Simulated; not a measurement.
Computed with B3LYP-D3(BJ)/def2-TZVP run with an electronic-structure code. In this run the bonds changed from the drawn structure C1=[SiH][SiH]=C1. No frequencies were computed at this level; a stability line speaks of the orbitals, not of the geometry.

Input:
```yaml
crystal:
  periodic: [false, false, false]
  atoms:
    - { symbol: C, position_ang: [-0.771089, -0.548413, -0.000751] }
    - { symbol: Si, position_ang: [-0.760327, 1.290585, 0.328068] }
    - { symbol: Si, position_ang: [1.47448, 0.601637, 0.702788] }
    - { symbol: C, position_ang: [0.517364, -0.916239, 0.046256] }
    - { symbol: H, position_ang: [-1.584088, -1.205497, -0.289833] }
    - { symbol: H, position_ang: [-2.045973, 1.748742, -0.286111] }
    - { symbol: H, position_ang: [2.157462, 1.013375, -0.581254] }
    - { symbol: H, position_ang: [0.855849, -1.923817, -0.173596] }
basis:
  gaussian: { orbitals: def2-tzvp }
hamiltonian:
  xc: b3lyp
  dispersion: d3bj
relax:
  max_steps: 150
```

Output:

```
Functional definition: B3LYP
1058 factors; their error is unknown
mean field evaluation 1: about -17875.2699 eV, gradient 8.1e1 eV
mean field evaluation 2: about -17717.2403 eV, gradient 1.9e2 eV
mean field evaluation 4: about -17890.3860 eV, gradient 2.4e1 eV
mean field evaluation 8: about -17892.5370 eV, gradient 2.4e-1 eV
mean field evaluation 16: about -17892.5813 eV, gradient 4.1e-3 eV
mean field -17892.58129965 eV, -657.5402347351 hartree, gradient 5.3e-5 eV, S^2 0.000000; 2 other end points of the search recorded, 0 dependent functions left out
reference -17892.58155469 eV, -657.5402441076 hartree; 22, 22 occupied and 138, 138 virtual orbitals, 1058 factors
relax step   1: F+E_penalty+E_count = -17893.01824923 eV  Δ(F+E_penalty+E_count) = +0.000e0 eV  max|allowed force component| = 2.146e0 eV/Å  Δτ_max = 0.0000 Å  (50 SCF iters, accepted)
these checks for a lower state are left out or cut short: starts, cluster_reference, orbital_swaps, neighbouring_geometries, increment
1058 factors; their error is unknown
mean field evaluation 32: about -17892.9610 eV, gradient 7.0e-1 eV
mean field -17893.01343423 eV, -657.5561153879 hartree, gradient 1.9e-5 eV, S^2 0.000000; 0 other end points of the search recorded, 0 dependent functions left out
reference -17893.01368958 eV, -657.5561247718 hartree; 22, 22 occupied and 138, 138 virtual orbitals, 1058 factors
relax step   2: F+E_penalty+E_count = -17893.44581585 eV  Δ(F+E_penalty+E_count) = -4.276e-1 eV  max|allowed force component| = 1.306e0 eV/Å  Δτ_max = 0.1906 Å  (40 SCF iters, accepted)
these checks for a lower state are left out or cut short: starts, cluster_reference, orbital_swaps, neighbouring_geometries, increment
1058 factors; their error is unknown
mean field -17893.15707102 eV, -657.5613939423 hartree, gradient 6.2e-5 eV, S^2 0.000000; 0 other end points of the search recorded, 0 dependent functions left out
reference -17893.15732629 eV, -657.5614033235 hartree; 22, 22 occupied and 138, 138 virtual orbitals, 1058 factors
relax step   3: F+E_penalty+E_count = -17893.57412771 eV  Δ(F+E_penalty+E_count) = -1.283e-1 eV  max|allowed force component| = 7.077e-1 eV/Å  Δτ_max = 0.0723 Å  (34 SCF iters, accepted)
these checks for a lower state are left out or cut short: starts, cluster_reference, orbital_swaps, neighbouring_geometries, increment
1058 factors; their error is unknown
mean field -17893.26361084 eV, -657.5653092088 hartree, gradient 6.9e-5 eV, S^2 0.000000; 0 other end points of the search recorded, 0 dependent functions left out
reference -17893.26386497 eV, -657.5653185477 hartree; 22, 22 occupied and 138, 138 virtual orbitals, 1058 factors
relax step   4: F+E_penalty+E_count = -17893.66494072 eV  Δ(F+E_penalty+E_count) = -9.081e-2 eV  max|allowed force component| = 4.833e-1 eV/Å  Δτ_max = 0.1372 Å  (33 SCF iters, accepted)
these checks for a lower state are left out or cut short: starts, cluster_reference, orbital_swaps, neighbouring_geometries, increment
1058 factors; their error is unknown
mean field -17893.35446886 eV, -657.5686481792 hartree, gradient 1.6e-5 eV, S^2 0.000000; 0 other end points of the search recorded, 0 dependent functions left out
reference -17893.35472039 eV, -657.5686574228 hartree; 22, 22 occupied and 138, 138 virtual orbitals, 1058 factors
relax step   5: F+E_penalty+E_count = -17893.74797166 eV  Δ(F+E_penalty+E_count) = -8.303e-2 eV  max|allowed force component| = 6.336e-1 eV/Å  Δτ_max = 0.1953 Å  (32 SCF iters, accepted)
these checks for a lower state are left out or cut short: starts, cluster_reference, orbital_swaps, neighbouring_geometries, increment
1058 factors; their error is unknown
mean field evaluation 64: about -17893.4155 eV, gradient 5.2e-3 eV
mean field -17893.41551657 eV, -657.5708916412 hartree, gradient 1.3e-5 eV, S^2 0.000000; 0 other end points of the search recorded, 0 dependent functions left out
reference -17893.41576793 eV, -657.5709008787 hartree; 22, 22 occupied and 138, 138 virtual orbitals, 1058 factors
relax step   6: F+E_penalty+E_count = -17893.80826334 eV  Δ(F+E_penalty+E_count) = -6.029e-2 eV  max|allowed force component| = 8.066e-1 eV/Å  Δτ_max = 0.1952 Å  (33 SCF iters, accepted)
these checks for a lower state are left out or cut short: starts, cluster_reference, orbital_swaps, neighbouring_geometries, increment
1058 factors; their error is unknown
mean field -17893.46065217 eV, -657.5725503442 hartree, gradient 1.5e-5 eV, S^2 0.000000; 0 other end points of the search recorded, 0 dependent functions left out
reference -17893.46090319 eV, -657.5725595690 hartree; 22, 22 occupied and 138, 138 virtual orbitals, 1058 factors
relax step   7: F+E_penalty+E_count = -17893.85445242 eV  Δ(F+E_penalty+E_count) = -4.619e-2 eV  max|allowed force component| = 6.001e-1 eV/Å  Δτ_max = 0.0648 Å  (33 SCF iters, accepted)
these checks for a lower state are left out or cut short: starts, cluster_reference, orbital_swaps, neighbouring_geometries, increment
1058 factors; their error is unknown
mean field -17893.43094522 eV, -657.5714586337 hartree, gradient 1.6e-5 eV, S^2 0.000000; 0 other end points of the search recorded, 0 dependent functions left out
reference -17893.43119568 eV, -657.5714678380 hartree; 22, 22 occupied and 138, 138 virtual orbitals, 1058 factors
relax step   8: F+E_penalty+E_count = -17893.82409215 eV  Δ(F+E_penalty+E_count) = +3.036e-2 eV  max|allowed force component| = 4.654e-1 eV/Å  Δτ_max = 0.1792 Å  (32 SCF iters, rejected (line search))
these checks for a lower state are left out or cut short: starts, cluster_reference, orbital_swaps, neighbouring_geometries, increment
1058 factors; their error is unknown
mean field -17893.47280696 eV, -657.5729970243 hartree, gradient 1.5e-5 eV, S^2 0.000000; 0 other end points of the search recorded, 0 dependent functions left out
reference -17893.47305734 eV, -657.5730062258 hartree; 22, 22 occupied and 138, 138 virtual orbitals, 1058 factors
relax step   9: F+E_penalty+E_count = -17893.86717772 eV  Δ(F+E_penalty+E_count) = -1.273e-2 eV  max|allowed force component| = 2.351e-1 eV/Å  Δτ_max = 0.0896 Å  (33 SCF iters, accepted)
these checks for a lower state are left out or cut short: starts, cluster_reference, orbital_swaps, neighbouring_geometries, increment
1058 factors; their error is unknown
mean field -17893.47826527 eV, -657.5731976136 hartree, gradient 1.5e-5 eV, S^2 0.000000; 0 other end points of the search recorded, 0 dependent functions left out
reference -17893.47851590 eV, -657.5732068238 hartree; 22, 22 occupied and 138, 138 virtual orbitals, 1058 factors
relax step  10: F+E_penalty+E_count = -17893.87245161 eV  Δ(F+E_penalty+E_count) = -5.274e-3 eV  max|allowed force component| = 4.175e-1 eV/Å  Δτ_max = 0.0532 Å  (33 SCF iters, accepted)
these checks for a lower state are left out or cut short: starts, cluster_reference, orbital_swaps, neighbouring_geometries, increment
1058 factors; their error is unknown
mean field evaluation 96: about -17893.4326 eV, gradient 2.6e-2 eV
mean field -17893.47526678 eV, -657.5730874211 hartree, gradient 1.7e-5 eV, S^2 0.000000; 0 other end points of the search recorded, 0 dependent functions left out
reference -17893.47551774 eV, -657.5730966436 hartree; 22, 22 occupied and 138, 138 virtual orbitals, 1058 factors
relax step  11: F+E_penalty+E_count = -17893.87002251 eV  Δ(F+E_penalty+E_count) = +2.429e-3 eV  max|allowed force component| = 1.215e-1 eV/Å  Δτ_max = 0.0797 Å  (33 SCF iters, rejected (line search))
these checks for a lower state are left out or cut short: starts, cluster_reference, orbital_swaps, neighbouring_geometries, increment
1058 factors; their error is unknown
mean field -17893.48211280 eV, -657.5733390076 hartree, gradient 1.5e-5 eV, S^2 0.000000; 0 other end points of the search recorded, 0 dependent functions left out
reference -17893.48236364 eV, -657.5733482258 hartree; 22, 22 occupied and 138, 138 virtual orbitals, 1058 factors
relax step  12: F+E_penalty+E_count = -17893.87678654 eV  Δ(F+E_penalty+E_count) = -4.335e-3 eV  max|allowed force component| = 5.912e-2 eV/Å  Δτ_max = 0.0271 Å  (34 SCF iters, accepted)
these checks for a lower state are left out or cut short: starts, cluster_reference, orbital_swaps, neighbouring_geometries, increment
1058 factors; their error is unknown
mean field -17893.48236222 eV, -657.5733481735 hartree, gradient 1.5e-5 eV, S^2 0.000000; 0 other end points of the search recorded, 0 dependent functions left out
reference -17893.48261297 eV, -657.5733573885 hartree; 22, 22 occupied and 138, 138 virtual orbitals, 1058 factors
relax step  13: F+E_penalty+E_count = -17893.87696275 eV  Δ(F+E_penalty+E_count) = -1.762e-4 eV  max|allowed force component| = 1.558e-2 eV/Å  Δτ_max = 0.0066 Å  (34 SCF iters, accepted)
these checks for a lower state are left out or cut short: starts, cluster_reference, orbital_swaps, neighbouring_geometries, increment
1058 factors; their error is unknown
mean field -17893.48237990 eV, -657.5733488234 hartree, gradient 1.5e-5 eV, S^2 0.000000; 0 other end points of the search recorded, 0 dependent functions left out
reference -17893.48263068 eV, -657.5733580394 hartree; 22, 22 occupied and 138, 138 virtual orbitals, 1058 factors
relax step  14: F+E_penalty+E_count = -17893.87704577 eV  Δ(F+E_penalty+E_count) = -8.302e-5 eV  max|allowed force component| = 9.449e-3 eV/Å  Δτ_max = 0.0027 Å  (35 SCF iters, accepted)
1058 factors; their error is unknown
mean field evaluation 128: about -17893.4824 eV, gradient 1.5e-5 eV
mean field -17893.48237990 eV, -657.5733488234 hartree, gradient 1.5e-5 eV, S^2 0.000000; 1 other end points of the search recorded, 0 dependent functions left out
reference -17893.48263068 eV, -657.5733580394 hartree; 22, 22 occupied and 138, 138 virtual orbitals, 1058 factors
Total energy: -17893.87729655 eV, -657.5878617426 hartree
Atom 0 at    -0.986605    -0.754362     0.288327 Å, force    -0.009449     0.002548     0.002804 eV/Å
Atom 1 at    -0.678660     1.016101     0.325562 Å, force     0.004453    -0.003880     0.000707 eV/Å
Atom 2 at     1.540488     0.582685     0.848183 Å, force    -0.000529    -0.000440    -0.000277 eV/Å
Atom 3 at     0.339819    -0.756043    -0.013087 Å, force     0.000045     0.008399    -0.001627 eV/Å
Atom 4 at    -1.735631    -1.510087     0.104314 Å, force     0.005661    -0.004175    -0.000923 eV/Å
Atom 5 at    -1.504241     1.759526    -0.678081 Å, force     0.002224    -0.000453    -0.000758 eV/Å
Atom 6 at     2.071750     1.202171    -0.440811 Å, force    -0.000434     0.000343     0.000260 eV/Å
Atom 7 at     0.796757    -1.479618    -0.688839 Å, force    -0.001970    -0.002342    -0.000187 eV/Å
Dipole moment:    -0.426137    -0.127563    -0.212575 e Å
```

Cost: around 70 core-seconds (rough).
